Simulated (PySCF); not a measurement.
## Telling isomers of C7H6F4 apart by NMR

- geometry: GFN2-xTB
- NMR shieldings at PBE0/pcSseg-1/GIAO
- code: PySCF 2.14
- averaged over atoms made equivalent by symmetry, fast rotation or ring inversion, one conformer, no solvent, non-relativistic

References, each an isolated molecule treated in the same way: $^{1}$H and $^{13}$C against TMS. Splittings of carbon signals by F and P are missing where no couplings were computed. Where no couplings were computed, multiplicities follow the n + 1 count of equivalent neighbours, and m marks all less simple cases (inequivalent or close neighbours, rings, F or P nearby). Shifts are as computed. Against solution values, carbons near 30 ppm lie about +3 ppm off and those near 130 ppm about +5 ppm. Of 1211 compounds with measured shifts, 218 miss one by over three times the rms of a fit or turn the order of signals round; such compounds aren't used in these exercises.

(1) Tabulate the signals of `F[C@@H]1C=CCC=C1C(F)(F)F`, `F[C@@H]1C=C(C(F)(F)F)[C@@H]2C[C@H]12` and their relative energies.

(2) What is the quickest way to tell F[C@@H]1C=CCC=C1C(F)(F)F from F[C@@H]1C=C(C(F)(F)F)[C@@H]2C[C@H]12?

Results:

(1) 
```json
{"SMILES": "F[C@@H]1C=CCC=C1C(F)(F)F", "carbon types": "2×C 4×CH 1×CH2", "δC": "142.3, 135.9, 135.1, 132.6, 132.6, 81.0, 31.8", "δH": "7.07 (m, 1H), 6.49 (m, 1H), 6.38 (m, 1H), 6.01 (m, 1H), 3.14 (m, 1H), 2.98 (m, 1H)", "E rel. (kcal/mol)": "0.0"}
{"SMILES": "F[C@@H]1C=C(C(F)(F)F)[C@@H]2C[C@H]12", "carbon types": "2×C 4×CH 1×CH2", "δC": "153.3, 138.8, 131.2, 100.1, 25.7, 22.7, 20.1", "δH": "6.20 (m, 1H), 6.01 (m, 1H), 2.12 (m, 1H), 1.96 (m, 1H), 1.01 (m, 1H), 0.97 (m, 1H)", "E rel. (kcal/mol)": "8.3"}
```

Energies are electronic energies at PBE0/pcSseg-1 on these geometries, without zero-point or thermal terms, each for the one conformer computed, which needn't be the lowest.

(2) Both give the same number of carbon signals, with the same numbers of each carbon type, so the positions decide. The first has an allylic sp3 CH bonded to F at 81.0 ppm, the second a three-membered-ring carbon (CH) at 20.1 ppm. Their most deshielded carbons lie at 142.3 and 153.3 ppm. In the proton spectra the most deshielded non-exchanging signals are 7.07 (m, 1H) and 6.20 (m, 1H).

Of two timed runs behind this (PBE0/pcSseg-1 NMR shielding; inputs of 17 atoms), the shorter needed 38 s of wall time and the longer 39 s, on one thread (processor not recorded).
